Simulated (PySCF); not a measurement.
**Optical rotation: `FB[Si@@H]([C@@H]1C(C)=C1)C`, C5H10BFSi**

Molfile (atoms numbered from 1):
```
C5H10BFSi
     RDKit          3D

 18 18  0  0  0  0  0  0  0  0999 V2000
    2.4020    0.7629   -0.1240 C   0  0  0  0  0  0  0  0  0  0  0  0
    1.5450   -0.3570   -0.5156 C   0  0  0  0  0  0  0  0  0  0  0  0
    1.1434   -1.2783   -1.3315 C   0  0  0  0  0  0  0  0  0  0  0  0
    0.3876   -1.1996   -0.0165 C   0  0  2  0  0  0  0  0  0  0  0  0
   -1.3766   -0.5017    0.1061 Si  0  0  1  0  0  4  0  0  0  0  0  0
   -1.5191    0.2917    1.8426 C   0  0  0  0  0  0  0  0  0  0  0  0
   -1.6796    0.8075   -1.3438 B   0  0  0  0  0  0  0  0  0  0  0  0
   -2.6032    0.5926   -2.2588 F   0  0  0  0  0  0  0  0  0  0  0  0
    1.7952    1.6602    0.0020 H   0  0  0  0  0  0  0  0  0  0  0  0
    3.1673    0.9511   -0.8754 H   0  0  0  0  0  0  0  0  0  0  0  0
    2.8819    0.5468    0.8308 H   0  0  0  0  0  0  0  0  0  0  0  0
    1.2102   -1.8077   -2.2487 H   0  0  0  0  0  0  0  0  0  0  0  0
    0.6395   -1.9623    0.7237 H   0  0  0  0  0  0  0  0  0  0  0  0
   -2.2889   -1.6667    0.1120 H   0  0  0  0  0  0  0  0  0  0  0  0
   -0.8766    1.1630    1.9338 H   0  0  0  0  0  0  0  0  0  0  0  0
   -1.2285   -0.4121    2.6154 H   0  0  0  0  0  0  0  0  0  0  0  0
   -2.5354    0.6099    2.0557 H   0  0  0  0  0  0  0  0  0  0  0  0
   -1.0729    1.8063   -1.5193 H   0  0  0  0  0  0  0  0  0  0  0  0
  1  2  1  0
  2  3  2  0
  3  4  1  0
  4  5  1  0
  5  6  1  0
  5  7  1  0
  7  8  1  0
  4  2  1  0
  1  9  1  0
  1 10  1  0
  1 11  1  0
  3 12  1  0
  4 13  1  1
  5 14  1  1
  6 15  1  0
  6 16  1  0
  6 17  1  0
  7 18  1  0
M  END
```

Method: PySCF 2.14.0, TDDFT LC-wPBE/def2-SVPD circular dichroism and optical rotation, one conformer, gas phase. Geometry: GFN2-xTB.

The molecule is flexible and this is one conformer; a measurement averages over conformers.

Stereocentres: C4 S, Si5 R.

(1) What is the specific rotation at 633, 589.3, 546, 436, 405, 365, 355 nm?

(2) And for the mirror image at 589.3 nm?

(3) What is the molar rotation [Φ] = [α]·M/100 of the geometry above at 589.3 nm?

## Answers

(1) [α] in deg dm⁻¹ (g/mL)⁻¹:
```csv
λ (nm),origin-invariant length gauge,modified velocity gauge,length gauge (centre of mass),isotropic polarisability (au)
633,-107.6,-97.6,-105.5,96.2
589.3,-131.2,-119.4,-128.8,96.6
546,-163.9,-149.7,-161.1,97.1
436,-348.6,-322.5,-343.9,99.1
405,-468.4,-435.4,-462.7,100.1
365,-758.7,-711.0,-751.5,101.8
355,-878.8,-825.3,-871.1,102.4
```

(2) +131.2 deg dm⁻¹ (g/mL)⁻¹ (origin-invariant length gauge): the same size and the opposite sign.

(3) With M = 128.03 g/mol, -167.9 deg cm² dmol⁻¹ (origin-invariant length gauge).

The first excitation lies at 4.63 eV (268 nm) with R = -7.7 × 10⁻⁴⁰ esu² cm² (velocity form).

The PySCF run behind this (18 atoms in its input) needed 2 min on one thread of Arm Neoverse V1, with a peak memory of 0.98 GiB. The host was shared with other jobs.
